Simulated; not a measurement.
`CO[SiH2][SiH2]F` → `CO[SiH2]F` + `[SiH2]` at 600 K and 1 bar (silylene formation by 1,1-elimination).

Computed with an electronic-structure code on PBE0-D4/def2-TZVP structures; ΔE is electronic, products minus reactants. CCSD(T)/CBS is the MP2 limit (def2-TZVPP, def2-QZVPP) plus CCSD(T) − MP2 in def2-TZVPP, frozen cores. This one scheme is used for every species. One conformer a species, not always the lowest.

```csv
species,CCSD(T)/CBS energy (Eh),H − E (kJ/mol),S (J/(mol·K))
`CO[SiH2][SiH2]F`,-795.46506,280.0,490.1
`CO[SiH2]F`,-505.20189,214.7,391.5
`[SiH2]`,-290.19011,52.1,233.9
```

H − E and S are ideal-gas, rigid-rotor, harmonic terms from PBE0-D4/def2-TZVP, for one conformer and one mirror image of each species. 1 Eh = 2625.50 kJ/mol, R = 8.31446 J/(mol·K).

Problem. By hand: ΔE, ΔH, ΔS and ΔG.

Solution. ΔE = (-505.20189) + (-290.19011) − (-795.46506) = 0.07306 Eh = 191.8 kJ/mol. Δ(H − E) = 214.7 + 52.1 − 280.0 = -13.2, so ΔH = 178.6 kJ/mol. ΔS = 391.5 + 233.9 − 490.1 = 135.3 J/(mol·K). ΔG = 178.6 − 600 × (135.3)/1000 = 97.4 kJ/mol.

Problem. By hand: the equilibrium constant, and the temperature at which ΔG would vanish if ΔH and ΔS stayed fixed.

Solution. log₁₀ K = −ΔG/(RT ln 10) = -8.5. ΔG = 0 at ΔH/ΔS = 1320 K.

The number of gas molecules changes by +1, which sets the sign of ΔS. A doubt of 5 kJ/mol in ΔE shifts log₁₀ K by 0.4 here. Other conformers and mirror images would add mixing entropy, several J/(mol·K) or more a flexible species. Modes under 60 cm⁻¹, often nearly free rotors, make the harmonic entropy too high. These are equilibria of isolated gas molecules and say nothing of rates. Largest T1 diagnostic: 0.014 (customary marks: 0.02 for closed shells, 0.045 for open ones).

Wall times of runs on species here (3 to 12 atoms): CCSD(T)/def2-QZVPP single point, 2.1 s on 2 threads; MP2/def2-QZVPP single point (2 runs), 22 to 23 s each on 2 to 4 threads; PBE0-D4/def2-TZVP relaxation (3 runs), 1.3 to 36 s each on 2 to 4 threads; PBE0-D4/def2-TZVP vibrational analysis (3 runs), 0.9 s to 2.1 min each on 2 to 4 threads. The processor was Intel Xeon 6975P-C (where recorded). Some hosts were shared, so the times are rough. The program was a development build.
